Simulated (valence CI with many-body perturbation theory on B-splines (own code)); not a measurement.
## Ts¹¹⁰⁺: electric-dipole lines

Method: relativistic CI+MBPT: five valence electrons over a frozen Dirac-Fock core [He], radial functions for each j: 9 s, 9 p, 8 d, 6 f, 3 g, 1 h, with the one-electron correlation potential Σ1, the two-electron term Σ2, the three-electron term Σ3, Breit, model QED; selected CI, second order for the rest (own B-spline code, finite nucleus).

The last digits are not significant, and no measured levels were compared; by estimate large intervals hold to a few tenths of a per cent, small ones and those within an open d or f shell to about a per cent. Among the levels kept, up to 970 cm⁻¹ of a level comes from second order outside the variational space, and about a tenth of that is noise between levels of different J, which matters for small intervals. The start configuration was taken from a lighter ion of the sequence.

Lines 1 to 50 of 232 in falling wavelength, among levels below 302650 × 10³ cm⁻¹, chosen from the strongest by gf and those to the six lowest levels. Wavelengths and rates use the calculated energies. Electric multipoles are in the length gauge, E1 and E2 with the static RPA response of the core. Weak lines are less certain than strong ones. Lines between different terms over intervals too small for the method are left out, as are lines whose strength nearly cancels. The highest levels of a list are the least certain.

Levels are named by their leading jj configuration (3d3/2^4 stands for four electrons in 3d with j = 3/2), which in mixed levels can hold well under half, so a name can repeat and another be missing. Letters in brackets count levels of one name in rising energy.

```
λ vac (nm)                               Upper                               Lower   A (s⁻¹)  log gf  Branch %
     63.82          (2s^2 2p1/2^2 4f5/2) J=5/2          (2s^2 2p1/2^2 4d5/2) J=5/2  4.17e+06   -2.82       0.0
     41.87          (2s^2 2p1/2^2 5p1/2) J=1/2             (2s^2 2p1/2^2 5s) J=1/2  6.96e+08   -1.44       0.0
     27.00     (2s 2p1/2^2 2p3/2 3s) J=3/2 [b]  (2s 2p1/2^2 2p3/2 3p1/2) J=3/2 [a]  4.21e+06   -3.73       0.0
     21.37     (2s 2p1/2^2 2p3/2 3s) J=3/2 [b]      (2s 2p1/2^2 2p3/2 3p1/2) J=5/2  2.41e+07   -3.18       0.0
     20.91          (2s^2 2p1/2^2 4d3/2) J=3/2          (2s^2 2p1/2^2 4p3/2) J=3/2  4.44e+08   -1.93       0.0
     20.24          (2s^2 2p1/2^2 4p1/2) J=1/2             (2s^2 2p1/2^2 4s) J=1/2  2.26e+09   -1.56       0.0
     11.80      (2s 2p1/2^2 2p3/2 3p1/2) J=5/2     (2s 2p1/2^2 2p3/2 3s) J=3/2 [a]  1.30e+09   -1.79       0.0
     10.58  (2s 2p1/2^2 2p3/2 3p1/2) J=3/2 [a]     (2s 2p1/2^2 2p3/2 3s) J=3/2 [a]  6.45e+08   -2.36       0.0
     9.775      (2s 2p1/2^2 2p3/2 3p1/2) J=1/2     (2s 2p1/2^2 2p3/2 3s) J=3/2 [b]  3.94e+09   -1.95       0.0
     9.696  (2s 2p1/2^2 2p3/2 3p1/2) J=3/2 [b]     (2s 2p1/2^2 2p3/2 3s) J=3/2 [b]  2.51e+09   -1.85       0.0
     9.614      (2s^2 2p1/2 2p3/2 3p1/2) J=1/2     (2s^2 2p1/2 2p3/2 3s) J=3/2 [b]  1.80e+08   -3.30       0.0
     9.592  (2s^2 2p1/2 2p3/2 3p1/2) J=3/2 [a]     (2s^2 2p1/2 2p3/2 3s) J=3/2 [b]  1.07e+08   -3.23       0.0
     9.535      (2s^2 2p1/2 2p3/2 3p1/2) J=5/2     (2s^2 2p1/2 2p3/2 3s) J=3/2 [b]  2.72e+09   -1.65       0.0
     9.237      (2s^2 2p1/2 2p3/2 3p1/2) J=1/2         (2s^2 2p1/2 2p3/2 3s) J=1/2  6.59e+08   -2.77       0.0
     9.217  (2s^2 2p1/2 2p3/2 3p1/2) J=3/2 [a]         (2s^2 2p1/2 2p3/2 3s) J=1/2  1.71e+09   -2.06       0.0
     8.353  (2s^2 2p1/2 2p3/2 3p1/2) J=3/2 [a]         (2s^2 2p1/2 2p3/2 3s) J=5/2  2.15e+09   -2.04       0.0
     8.310      (2s^2 2p1/2 2p3/2 3p1/2) J=5/2         (2s^2 2p1/2 2p3/2 3s) J=5/2  3.73e+09   -1.63       0.0
     8.225          (2s^2 2p1/2^2 3d3/2) J=3/2          (2s^2 2p1/2^2 3p3/2) J=3/2  1.63e+09   -2.18       0.0
     8.085      (2s^2 2p1/2 2p3/2 3p1/2) J=1/2     (2s^2 2p1/2 2p3/2 3s) J=3/2 [a]  7.39e+09   -1.84       0.0
     8.070  (2s^2 2p1/2 2p3/2 3p1/2) J=3/2 [a]     (2s^2 2p1/2 2p3/2 3s) J=3/2 [a]  3.62e+09   -1.85       0.0
     8.030      (2s^2 2p1/2 2p3/2 3p1/2) J=5/2     (2s^2 2p1/2 2p3/2 3s) J=3/2 [a]  1.88e+08   -2.96       0.0
     7.671      (2s 2p1/2^2 2p3/2 3p1/2) J=1/2         (2s 2p1/2^2 2p3/2 3s) J=1/2  1.23e+09   -2.66       0.0
     7.622  (2s 2p1/2^2 2p3/2 3p1/2) J=3/2 [b]         (2s 2p1/2^2 2p3/2 3s) J=1/2  4.90e+09   -1.77       0.0
     7.331          (2s^2 2p1/2^2 3p1/2) J=1/2             (2s^2 2p1/2^2 3s) J=1/2  1.21e+10   -1.71       0.0
     7.235          (2s^2 2p1/2^2 4f7/2) J=7/2          (2s^2 2p1/2^2 4d5/2) J=5/2  4.55e+10   -0.54       0.0
     7.017      (2s 2p1/2^2 2p3/2 3p1/2) J=5/2         (2s 2p1/2^2 2p3/2 3s) J=5/2  6.81e+09   -1.52       0.0
     6.567  (2s 2p1/2^2 2p3/2 3p1/2) J=3/2 [a]         (2s 2p1/2^2 2p3/2 3s) J=5/2  1.38e+10   -1.45       0.0
     4.569  (2s^2 2p1/2 2p3/2 3p1/2) J=3/2 [b]     (2s^2 2p1/2 2p3/2 3s) J=3/2 [b]  1.12e+10   -1.85       0.0
     4.482  (2s^2 2p1/2 2p3/2 3p1/2) J=3/2 [b]         (2s^2 2p1/2 2p3/2 3s) J=1/2  9.49e+09   -1.94       0.0
     4.277      (2s 2p1/2^2 2p3/2 3p1/2) J=1/2     (2s 2p1/2^2 2p3/2 3s) J=3/2 [a]  6.47e+09   -2.45       0.0
     4.267  (2s^2 2p1/2 2p3/2 3p1/2) J=3/2 [b]         (2s^2 2p1/2 2p3/2 3s) J=5/2  3.53e+10   -1.41       0.0
     4.261  (2s 2p1/2^2 2p3/2 3p1/2) J=3/2 [b]     (2s 2p1/2^2 2p3/2 3s) J=3/2 [a]  4.24e+09   -2.34       0.0
     4.192  (2s^2 2p1/2 2p3/2 3p1/2) J=3/2 [b]     (2s^2 2p1/2 2p3/2 3s) J=3/2 [a]  9.59e+09   -2.00       0.0
     3.484      (2s 2p1/2^2 2p3/2 3p1/2) J=5/2  (2s^2 2p1/2 2p3/2 3p1/2) J=3/2 [b]  9.29e+09   -1.99       0.0
     3.441          (2s^2 2p1/2^2 4f5/2) J=5/2          (2s^2 2p1/2^2 4d3/2) J=3/2  3.90e+11   -0.38       0.0
     3.369  (2s 2p1/2^2 2p3/2 3p1/2) J=3/2 [a]  (2s^2 2p1/2 2p3/2 3p1/2) J=3/2 [b]  4.53e+09   -2.51       0.0
     3.098          (2s^2 2p1/2^2 4d5/2) J=5/2          (2s^2 2p1/2^2 4p3/2) J=3/2  8.90e+11   -0.11       0.0
     3.054        (2s 2p1/2 2p3/2^3) J=3/2 [a]                (2s^2 2p3/2^3) J=3/2  3.05e+09   -2.77       0.0
     2.853            (2s 2p1/2 2p3/2^3) J=5/2                (2s^2 2p3/2^3) J=3/2  1.29e+10   -2.02       0.0
     2.752         (2s 2p1/2^2 2p3/2 3s) J=5/2     (2s^2 2p1/2 2p3/2 3s) J=3/2 [b]  1.59e+08   -3.97       0.0
     2.640         (2s 2p1/2^2 2p3/2 3s) J=5/2         (2s^2 2p1/2 2p3/2 3s) J=5/2  1.34e+10   -2.08       0.0
     2.611         (2s 2p1/2^2 2p3/2 3s) J=5/2     (2s^2 2p1/2 2p3/2 3s) J=3/2 [a]  1.08e+10   -2.18       0.0
     2.493      (2s 2p1/2^2 2p3/2 3p1/2) J=5/2      (2s^2 2p1/2 2p3/2 3p1/2) J=5/2  1.56e+10   -2.06       0.0
     2.490      (2s 2p1/2^2 2p3/2 3p1/2) J=5/2  (2s^2 2p1/2 2p3/2 3p1/2) J=3/2 [a]  7.82e+09   -2.36       0.0
     2.434  (2s 2p1/2^2 2p3/2 3p1/2) J=3/2 [a]      (2s^2 2p1/2 2p3/2 3p1/2) J=5/2  4.93e+09   -2.76       0.0
     2.431  (2s 2p1/2^2 2p3/2 3p1/2) J=3/2 [a]  (2s^2 2p1/2 2p3/2 3p1/2) J=3/2 [a]  2.09e+10   -2.13       0.0
     2.429  (2s 2p1/2^2 2p3/2 3p1/2) J=3/2 [a]      (2s^2 2p1/2 2p3/2 3p1/2) J=1/2  2.07e+10   -2.13       0.0
     2.374     (2s 2p1/2^2 2p3/2 3s) J=3/2 [a]     (2s^2 2p1/2 2p3/2 3s) J=3/2 [b]  9.40e+09   -2.50       0.0
     2.351     (2s 2p1/2^2 2p3/2 3s) J=3/2 [a]         (2s^2 2p1/2 2p3/2 3s) J=1/2  1.08e+10   -2.45       0.0
     2.310          (2s 2p1/2^2 2p3/2^2) J=5/2          (2s^2 2p1/2 2p3/2^2) J=5/2  2.12e+10   -1.99       0.0
```

Time and hardware: the run behind this took 3.6 min of wall time on one thread of AMD EPYC 7R43 (Zen 3). The host was shared with other jobs, which can slow a run.
